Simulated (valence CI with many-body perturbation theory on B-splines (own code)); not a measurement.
From CI to CI+MBPT in Es XLIX

Computed by relativistic CI+MBPT: five valence electrons over a frozen Dirac-Fock core [Kr] 4d10, a basis of 7 s, 7 p, 7 d, 7 f, 4 g, 2 h functions for each j, with the one-electron correlation potential Σ1 (screened to all orders), the two-electron term Σ2, the three-electron term Σ3, Breit, model QED; selected single and double excitations, second order for the rest, scaled by the run's own slope (own B-spline code, finite nucleus).

The last digits are not significant, and no measured levels were compared; by estimate large intervals hold to a few tenths of a per cent, small ones and those within an open d or f shell to about a per cent. Among the levels kept, up to 520 cm⁻¹ of a level comes from second order outside the variational space, and about a tenth of that is noise between levels of different J, which matters for small intervals. Only levels of the ground parity were solved; by the run's estimate the other parity begins above the list, which can be wrong where configurations are misplaced.

Each rung adds one term. CI alone is the Dirac-Coulomb CI over the frozen core; QED comes last and gives the full result, which names the levels. Energies are above (4f5/2^5) J=5/2 on the same rung, in eV.

Levels are named by their leading jj configuration (3d3/2^4 stands for four electrons in 3d with j = 3/2), which in mixed levels can hold well under half, so a name can repeat and another be missing. Letters in brackets count levels of one name in rising energy.

| Level | CI alone | Σ1 | Σ2 | Σ3 | Breit | QED | Full |
| --- | --- | --- | --- | --- | --- | --- | --- |
| (4f5/2^4 4f7/2) J=7/2 [a] | 16.955 | +0.1629 | +0.4307 | +0.0519 | -0.7076 | +0.0771 | 16.971 |
| (4f5/2^4 4f7/2) J=5/2 [a] | 18.494 | +0.1628 | +0.3540 | +0.0272 | -0.6270 | +0.0763 | 18.487 |
| (4f5/2^4 4f7/2) J=3/2 [a] | 19.356 | +0.1638 | +0.3663 | +0.0359 | -0.6022 | +0.0758 | 19.396 |
| (4f5/2^4 4f7/2) J=1/2 | 21.395 | +0.1724 | +0.3497 | -0.0117 | -0.6853 | +0.0793 | 21.299 |
| (4f5/2^4 4f7/2) J=15/2 | 23.433 | +0.1667 | +0.4314 | -0.0456 | -1.6243 | +0.0753 | 22.437 |
| (4f5/2^4 4f7/2) J=9/2 [a] | 23.333 | +0.1823 | +0.3463 | +0.0407 | -1.0703 | +0.0832 | 22.915 |
| (4f5/2^4 4f7/2) J=11/2 [a] | 25.190 | +0.1791 | +0.2688 | +0.0417 | -1.2135 | +0.0810 | 24.547 |
| (4f5/2^4 4f7/2) J=13/2 | 26.184 | +0.1807 | +0.2454 | -0.0073 | -1.4451 | +0.0807 | 25.238 |
| (4f5/2^4 4f7/2) J=7/2 [b] | 26.893 | +0.1993 | +0.2190 | +0.0459 | -0.9665 | +0.0896 | 26.480 |
| (4f5/2^4 4f7/2) J=9/2 [b] | 29.993 | +0.2017 | +0.0532 | +0.0464 | -1.0877 | +0.0889 | 29.295 |
| (4f5/2^4 4f7/2) J=5/2 [b] | 31.945 | +0.1974 | -0.1599 | +0.1819 | -0.7399 | +0.0859 | 31.511 |
| (4f5/2^4 4f7/2) J=11/2 [b] | 33.521 | +0.2079 | -0.0745 | +0.1359 | -1.2297 | +0.0908 | 32.651 |
| (4f5/2^4 4f7/2) J=3/2 [b] | 34.760 | +0.1913 | -0.4642 | +0.2927 | -0.7021 | +0.0810 | 34.159 |
| (4f5/2^3 4f7/2^2) J=9/2 [a] | 38.235 | +0.3142 | +0.7153 | +0.0586 | -1.3820 | +0.1457 | 38.087 |
| (4f5/2^3 4f7/2^2) J=5/2 [a] | 38.904 | +0.3268 | +0.7312 | +0.0224 | -1.2474 | +0.1521 | 38.889 |
| (4f5/2^3 4f7/2^2) J=15/2 [a] | 40.777 | +0.3323 | +0.8578 | +0.0163 | -2.2032 | +0.1538 | 39.934 |
| (4f5/2^3 4f7/2^2) J=3/2 [a] | 40.216 | +0.3311 | +0.7809 | +0.0513 | -1.2677 | +0.1527 | 40.264 |
| (4f5/2^3 4f7/2^2) J=11/2 [a] | 40.797 | +0.3343 | +0.7371 | +0.0550 | -1.7373 | +0.1549 | 40.341 |
| (4f5/2^3 4f7/2^2) J=7/2 [a] | 41.156 | +0.3088 | +0.4835 | +0.0687 | -1.2525 | +0.1413 | 40.905 |
| (4f5/2^3 4f7/2^2) J=1/2 | 40.938 | +0.3226 | +0.7254 | +0.0084 | -1.1531 | +0.1479 | 40.989 |
| (4f5/2^3 4f7/2^2) J=13/2 [a] | 41.858 | +0.3386 | +0.7145 | +0.0393 | -1.9805 | +0.1562 | 41.127 |
| (4f5/2^3 4f7/2^2) J=17/2 [a] | 43.176 | +0.3316 | +0.7958 | +0.0198 | -2.4650 | +0.1516 | 42.009 |
| (4f5/2^3 4f7/2^2) J=7/2 [b] | 43.926 | +0.3264 | +0.2716 | +0.1348 | -1.3001 | +0.1425 | 43.501 |
| (4f5/2^3 4f7/2^2) J=5/2 [b] | 44.171 | +0.3120 | +0.3541 | +0.0652 | -1.1777 | +0.1414 | 43.866 |
| (4f5/2^4 4f7/2) J=7/2 [c] | 45.109 | +0.2536 | -0.0263 | +0.1150 | -1.1211 | +0.1123 | 44.443 |
| (4f5/2^3 4f7/2^2) J=9/2 [b] | 45.066 | +0.3329 | +0.4178 | +0.0715 | -1.5704 | +0.1512 | 44.469 |
| (4f5/2^3 4f7/2^2) J=15/2 [b] | 46.339 | +0.3404 | +0.6303 | +0.0038 | -2.2901 | +0.1544 | 45.178 |
| (4f5/2^3 4f7/2^2) J=9/2 [c] | 46.030 | +0.3424 | +0.6268 | +0.0512 | -1.7095 | +0.1554 | 45.496 |
| (4f5/2^3 4f7/2^2) J=19/2 | 47.213 | +0.3424 | +0.7113 | +0.0211 | -2.9181 | +0.1548 | 45.524 |
| (4f5/2^3 4f7/2^2) J=21/2 | 47.760 | +0.3383 | +0.7043 | +0.0439 | -3.2166 | +0.1526 | 45.782 |
| (4f5/2^3 4f7/2^2) J=3/2 [b] | 46.127 | +0.3271 | +0.3843 | +0.0525 | -1.2300 | +0.1472 | 45.808 |

The middle columns are the shifts that each term adds.

Question: How does the ionisation energy move along the ladder, and which term matters most?

Answer: CI alone 2529.1, + Σ1 2532.9, + Σ2 2547.4, + Σ3 2547.5, + Breit 2546.1, + QED 2546.3 eV. The largest step is Σ2, 14.6 eV. NIST lists 2490 ± 120 eV (theoretical).

Timing: the calculation behind this took 7.5 min of wall time on one thread of Intel Xeon at 2.3 GHz. The host was shared with other jobs.
